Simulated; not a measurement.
Q: The mean radii <r> (bohr) of the occupied orbitals of an atom or ion are listed with their occupations. All-electron calculation, scalar-relativistic Kohn-Sham, PBEsol, spin-unpolarised, spherical densities, finite nucleus; Fermi nuclear charge, rms radius of each element as measured or else 0.836 A^(1/3) + 0.57 fm. Program: a radial shooting solver on a logarithmic mesh with Libxc functionals.

orbital  occ.      <r>
1s          2  0.01366
2s          2  0.05735
2p          6  0.05341
3s          2   0.1479
3p          6   0.1521
3d         10   0.1384
4s          2   0.3204
4p          6   0.3450
4d         10   0.3581
4f         14   0.3546
5s          2   0.6672
5p          6   0.7513
5d         10   0.8834
6s          2    1.466
6p          6    1.781
5f          3    1.410

Name the element and its charge.

A: Z = 92, uranium, charge +3: U3+ in [Rn] 5f3. The 1s radius gives Z: for a bare nucleus <r> = (2 gamma + 1)/(2Z) with gamma = sqrt(1 - (Z/c)^2), 0.01349 bohr for Z = 92, and screening makes it slightly larger (0.01366 here). The occupations add up to 89, and the charge is Z minus that.

Time and hardware: the calculation behind this took 0.17 s (wall time) on one thread (processor not recorded).
